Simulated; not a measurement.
# Redistribution: CHBrClF + C3H8 → CH2ClF + C3H7Br

Species: CHBrClF (bromochlorofluoromethane) `FC(Cl)Br`, singlet; C3H8 (propane) `CCC`, singlet; CH2ClF (chlorofluoromethane) `FCCl`, singlet; C3H7Br (2-bromopropane) `CC(C)Br`, singlet. The partners trade Br for H; both sit on C, so the bond types are kept.

Shapes, held fixed at every level: PBE0-D4/def2-TZVP. Programs: an electronic-structure code. The zero-point and thermal change to 298 K, harmonic and unscaled (PBE0-D4/def2-TZVP), is +1.9 kJ/mol.

Question: Estimate the reaction enthalpy at 298 K.

Answer: From tabulated heats of formation (Active Thermochemical Tables, CRC Handbook of Chemistry and Physics), ΔH(298 K) = -26.9 kJ/mol. Nearest: B2PLYP/def2-TZVPP (+1.1); farthest: HF/def2-TZVPP (-9.8). 7 of 7 levels lie within 10 kJ/mol. The heats of C3H7Br come from older tables and can be uncertain by 10 kJ/mol or more. Relativity is left out for Br unless named. Correlated rows may include outer-core shells of Br, which these sets cover unevenly. Core time is wall time times threads, on shared x86 and Arm servers, and rough.

```json
{"level": "HF/def2-TZVPP", "kind": "Hartree–Fock", "ΔH (kJ/mol)": "-36.7", "computed − measured": "-9.8", "core time (all species)": "–"}
{"level": "r2SCAN-D4/def2-TZVPP", "kind": "meta-GGA", "ΔH (kJ/mol)": "-22.2", "computed − measured": "+4.7", "core time (all species)": "44 s"}
{"level": "B3LYP-D4/def2-TZVPP", "kind": "global hybrid", "ΔH (kJ/mol)": "-24.6", "computed − measured": "+2.3", "core time (all species)": "37 s"}
{"level": "BHLYP-D4/def2-TZVPP", "kind": "global hybrid", "ΔH (kJ/mol)": "-30.2", "computed − measured": "-3.3", "core time (all species)": "26 s"}
{"level": "B2PLYP/def2-TZVPP", "kind": "double hybrid", "ΔH (kJ/mol)": "-25.8", "computed − measured": "+1.1", "core time (all species)": "45 s"}
{"level": "CCSD(T)/def2-SVP", "kind": "coupled cluster or CI", "ΔH (kJ/mol)": "-24.6", "computed − measured": "+2.3", "core time (all species)": "43 s"}
{"level": "CCSD(T)/def2-TZVPP", "kind": "coupled cluster or CI", "ΔH (kJ/mol)": "-29.2", "computed − measured": "-2.3", "core time (all species)": "16 min"}
```

Cost: 28 timed runs behind this (inputs of 5 to 11 atoms) took 0.35 s to 3.1 min of wall time each (median 4.1 s), on 2 to 4 threads of Arm Neoverse V1 or Arm Neoverse V2 (where recorded). Among them: BHLYP-D4/def2-TZVPP single point (4 runs), 0.6 to 3.2 s each; CCSD(T)/def2-SVP single point (4 runs), 0.35 to 7.5 s each; B3LYP-D4/def2-TZVPP single point (4 runs), 0.8 to 4.7 s each; r2SCAN-D4/def2-TZVPP single point (4 runs), 1.4 to 5.5 s each; CCSD(T)/def2-TZVPP single point (4 runs), 2.4 s to 3.1 min each; PBE0-D4/def2-TZVP vibrational analysis (4 runs), 9.5 s to 2.5 min each. Each time covers all that its run computed. Some hosts were shared with other jobs. The program was a development build.
